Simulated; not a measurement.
Isolated molecules relaxed with PBE0-D4/def2-TZVP; ΔE leaves out vibrations. CBS: MP2 limit from def2 TZ/QZ plus the TZ coupled-cluster correction, frozen cores. This one scheme is used for every species. Functionals use def2-TZVPP. B3LYP here is the variant with VWN-RPA as its local correlation; programs differ in this. Scalar relativity is left out up to krypton. Each species was taken in one conformer, which may not be the lowest.

Reaction (hydrogenolysis of a Zn–O bond): `C[O][Zn][CH3]` + H₂ → `[CH3][ZnH]` + CH₃OH

`C[O][Zn][CH3]`:

```xyz
10

C    -1.228    0.921   -1.715
O    -1.296    0.205   -0.520
Zn    0.026   -0.320    0.544
C     1.346   -0.953    1.785
H    -0.805    1.928   -1.586
H    -2.240    1.046   -2.118
H    -0.633    0.411   -2.487
H     2.337   -0.948    1.326
H     1.118   -1.974    2.098
H     1.376   -0.318    2.673
```

H₂:

```xyz
2

H    -0.228    0.037   -0.293
H     0.228   -0.037    0.293
```

`[CH3][ZnH]`:

```xyz
6

C    -0.041    0.677   -0.205
Zn    0.072   -1.178    0.357
H     0.873    1.220    0.049
H    -0.186    0.751   -1.286
H    -0.879    1.184    0.281
H     0.162   -2.654    0.805
```

CH₃OH:

Z-matrix (Å, degrees):
```
C
O 1 1.409
H 1 1.097 2 112.4
H 1 1.090 2 107.0 3 -118.5
H 1 1.097 2 112.4 3 123.0
H 2 0.959 1 108.5 3 -61.6
```

| level | ΔE (kJ/mol) |
| --- | --- |
| CAM-B3LYP-D4 | 19.9 |
| r2SCAN | 24.9 |
| B3LYP | 17.1 |
| HF/def2-SVP | 4.9 |
| HF/def2-TZVPP | 3.0 |
| CCSD/def2-TZVPP | 17.0 |
| CCSD(T)/def2-TZVPP | 21.2 |
| MP2/def2-QZVPP | 33.8 |

What does CCSD(T)/CBS give? (An estimate is asked.)

Computed: +26.5 kJ/mol. The listed levels differ from it by -6.6, -1.6, -9.4, -21.6, -23.5, -9.5, -5.3, 7.3 kJ/mol.

Largest T1 diagnostic among the species: 0.015.

From BLYP to BHLYP (50 % exact exchange), in def2-TZVPP and without D4, ΔE moves by −10.8 kJ/mol. In def2-TZVPP, CCSD(T) changes the Hartree–Fock value by +18.2 kJ/mol (the triples alone add +4.2 kJ/mol) and MP2 changes it by +26.6 kJ/mol. The D4 term adds +4.8 kJ/mol with B3LYP and +2.7 kJ/mol with PBE0; it sums over pairs of atoms, weighted by their polarisabilities, and B3LYP, whose exchange is more repulsive, gets the larger term.

CCSD(T)/CBS has its own doubt, a few kJ/mol, so smaller differences from it don't rank the levels.

Wall times of runs on species here (2 to 10 atoms): CCSD(T)/def2-SVP single point (2 runs), 0.1 to 0.55 s each on 2 threads; PBE0-D4/def2-TZVPP single point (4 runs), 0.05 to 9 s each on 2 to 4 threads; B3LYP-D4/def2-TZVPP single point (4 runs), 0.1 to 11 s each on 2 to 4 threads; CCSD(T)/def2-TZVPP single point (2 runs), 0.1 to 6.5 s each on 2 threads; PBE0-D4/def2-TZVP vibrational analysis (4 runs), 0.15 to 92 s each on 2 to 4 threads, plus one NVIDIA H100 GPU for one of the runs; CCSD(T)/def2-QZVPP single point (2 runs), 0.15 to 87 s each on 2 threads. They ran on AMD EPYC 7R13 or Arm Neoverse V2 (where recorded). Some hosts and some GPUs were shared, and the program was a development build.
